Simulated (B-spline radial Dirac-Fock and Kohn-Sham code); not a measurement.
# EELS cross sections of the Mc M1 edge

System: the Mc atom, [Rn] 5f14 6d10 7s2 7p3 (predicted ground configuration). The computed values come from a radial B-spline solver: the first Born approximation with generalised oscillator strengths from a Dirac-Hartree-Slater potential (longitudinal and transverse terms; continuum final states only, so no white lines or fine structure). The edge is taken at 11549.1 eV (orbital energy of the model).

Input file task.json (cfg lists n, l and occupation; rrms is the nuclear radius in fm):

```json
{"items": [{
  "Z": 115,
  "q": 0,
  "cfg": [[1, 0, 2], [2, 0, 2], [2, 1, 6], [3, 0, 2], [3, 1, 6], [3, 2, 10], [4, 0, 2], [4, 1, 6], [4, 2, 10], [4, 3, 14], [5, 0, 2], [5, 1, 6], [5, 2, 10], [5, 3, 14], [6, 0, 2], [6, 1, 6], [6, 2, 10], [7, 0, 2], [7, 1, 3]],
  "A": 290,
  "rrms": 6.1036,
  "do": "eels",
  "beams": [[60, 5], [60, 20], [60, 50], [80, 10], [100, 10], [100, 50], [120, 5], [120, 10], [120, 50], [200, 20], [200, 50], [200, 100], [300, 5], [300, 10]]
}]}
```

Command: `python xray2_run.py task.json out`

Partial cross sections σ(β, Δ) in barn, integrated over a window Δ above the edge and up to the collection semi-angle β, for parallel illumination:

```
E₀ (kV)  β (mrad)  Δ = 25 eV  Δ = 50 eV  Δ = 100 eV  Δ = 200 eV  Δ = 300 eV
     60         5   0.000246   0.000504     0.00101     0.00200     0.00296
     60        20    0.00389    0.00797      0.0160      0.0317      0.0468
     60        50          ?          ?           ?           ?           ?
     80        10    0.00134    0.00273     0.00548      0.0108      0.0160
    100        10    0.00170    0.00346     0.00694      0.0137      0.0202
    100        50     0.0360     0.0735       0.148       0.292       0.431
    120         5   0.000522    0.00106     0.00212     0.00419     0.00618
    120        10    0.00207    0.00422     0.00844      0.0166      0.0246
    120        50     0.0415     0.0847       0.170       0.336       0.497
    200        20     0.0139     0.0283      0.0566       0.112       0.165
    200        50     0.0590      0.120       0.242       0.479       0.709
    200       100      0.131      0.270       0.548        1.09        1.62
    300         5    0.00154    0.00312     0.00622      0.0123      0.0181
    300        10    0.00623     0.0126      0.0252      0.0498      0.0734
```

Question: Give the row for 60 kV and 50 mrad.

Answer: 0.0230 b for 25 eV, 0.0471 b for 50 eV, 0.0949 b for 100 eV, 0.188 b for 200 eV, 0.277 b for 300 eV.
